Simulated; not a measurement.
Values are calculated unless marked as measured or tabulated.
Species: the antimony ion Sb13+. Configuration: [Kr] 4d2.

Level of theory: scalar-relativistic Kohn-Sham, exchange-only LDA, spin-polarised, spherical densities, point nucleus; open shells are filled with parallel spins first (spin-orbit coupling, left out, can overturn this in heavy ions) (a radial shooting solver on a logarithmic mesh with Libxc functionals).

Energy parts (eV):
total: -174526.844
kinetic: 182669.842
electron-nucleus: -411563.113
Hartree: 58456.381
exchange: -4089.955

Orbitals (lengths in bohr, moments of r in powers of bohr; <r^-3> diverges for s and p1/2):
[
 {"orbital": "1s up", "occ.": "1", "eigenvalue (eV)": "-30557.26", "<r^-3>": "-", "<r^4>": "3.135e-06", "<r^2>": "0.001096"},
 {"orbital": "1s down", "occ.": "1", "eigenvalue (eV)": "-30557.24", "<r^-3>": "-", "<r^4>": "3.135e-06", "<r^2>": "0.001096"},
 {"orbital": "2s up", "occ.": "1", "eigenvalue (eV)": "-4896.026", "<r^-3>": "-", "<r^4>": "0.0005405", "<r^2>": "0.01775"},
 {"orbital": "2s down", "occ.": "1", "eigenvalue (eV)": "-4895.146", "<r^-3>": "-", "<r^4>": "0.0005404", "<r^2>": "0.01775"},
 {"orbital": "2p up", "occ.": "3", "eigenvalue (eV)": "-4427.459", "<r^-3>": "5032", "<r^4>": "0.0003888", "<r^2>": "0.01401"},
 {"orbital": "2p down", "occ.": "3", "eigenvalue (eV)": "-4426.757", "<r^-3>": "5033", "<r^4>": "0.0003887", "<r^2>": "0.01401"},
 {"orbital": "3s up", "occ.": "1", "eigenvalue (eV)": "-1181.713", "<r^-3>": "-", "<r^4>": "0.02351", "<r^2>": "0.1244"},
 {"orbital": "3s down", "occ.": "1", "eigenvalue (eV)": "-1181.073", "<r^-3>": "-", "<r^4>": "0.02345", "<r^2>": "0.1243"},
 {"orbital": "3p up", "occ.": "3", "eigenvalue (eV)": "-1029.023", "<r^-3>": "951.4", "<r^4>": "0.02462", "<r^2>": "0.1245"},
 {"orbital": "3p down", "occ.": "3", "eigenvalue (eV)": "-1028.333", "<r^-3>": "951.7", "<r^4>": "0.02455", "<r^2>": "0.1243"},
 {"orbital": "3d up", "occ.": "5", "eigenvalue (eV)": "-796.7226", "<r^-3>": "131.7", "<r^4>": "0.02160", "<r^2>": "0.1088"},
 {"orbital": "3d down", "occ.": "5", "eigenvalue (eV)": "-795.8390", "<r^-3>": "131.8", "<r^4>": "0.02151", "<r^2>": "0.1087"},
 {"orbital": "4s up", "occ.": "1", "eigenvalue (eV)": "-403.8823", "<r^-3>": "-", "<r^4>": "0.5507", "<r^2>": "0.6224"},
 {"orbital": "4s down", "occ.": "1", "eigenvalue (eV)": "-400.6140", "<r^-3>": "-", "<r^4>": "0.5504", "<r^2>": "0.6219"},
 {"orbital": "4p up", "occ.": "3", "eigenvalue (eV)": "-353.2136", "<r^-3>": "216.3", "<r^4>": "0.6818", "<r^2>": "0.6869"},
 {"orbital": "4p down", "occ.": "3", "eigenvalue (eV)": "-349.9250", "<r^-3>": "216.6", "<r^4>": "0.6827", "<r^2>": "0.6868"},
 {"orbital": "4d up", "occ.": "2", "eigenvalue (eV)": "-276.9451", "<r^-3>": "26.22", "<r^4>": "0.9685", "<r^2>": "0.8017"},
 {"orbital": "4d down", "occ.": "0", "eigenvalue (eV)": "-273.6794", "<r^-3>": "26.23", "<r^4>": "0.9747", "<r^2>": "0.8032"}
]

The highest occupied level is 4d up at -276.95 eV. For comparison, the ionisation energy in NIST's Atomic Spectra Database is 292 eV (theoretical). In exact Kohn-Sham theory the highest level is minus the ionisation energy, but local and semilocal functionals leave it too shallow, through self-interaction and a potential that decays too fast; potentials with the right tail come closer. Spin moment in Bohr magnetons: 2.

The calculation behind this needed 0.24 s of wall time on one thread (processor not recorded).
